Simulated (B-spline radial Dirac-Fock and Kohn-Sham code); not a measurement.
# Elastic and transport cross sections of astatine for electrons

Method: relativistic (Dirac) partial waves in the static field of the Dirac-Fock atom with Furness-McCarthy exchange, without polarisation or absorption potentials. Computed with a radial finite-basis atomic code. Below a few hundred eV the neglected polarisation potential matters, most of all at small angles. σ_tr1 and σ_tr2 weight the cross section with 1 − P₁ and 1 − P₂ of cos θ; "backward" is the share scattered beyond 90°.

```
energy (eV)  σ (a₀²)  σ_tr1 (a₀²)  σ_tr2 (a₀²)  σ/σ_tr1  backward (%)
         50     30.0         26.5         21.4     1.13            47
       62.2     26.9         20.7         19.5     1.30            40
       64.5     26.8         19.9         19.2     1.35            38
       77.5     27.2         16.2         18.4     1.68            28
       83.8     27.7         14.8         18.1     1.87            24
       91.2     28.3         13.4         17.6     2.10            20
        100     28.8         12.0         17.0     2.40            16
        101        ?            ?            ?        ?             ?
        140     29.4         7.90         13.4     3.72           6.8
        189     27.3         5.57         9.92     4.90           4.1
        195     27.0         5.41         9.62     4.99           4.0
```

Q: Fill in the row for 101 eV.

A: σ = 28.9 a₀², σ_tr1 = 11.9 a₀², σ_tr2 = 16.9 a₀², σ/σ_tr1 = 2.43, backward 16 %. The ratio σ/σ_tr1 is roughly the number of elastic collisions that randomise the direction.
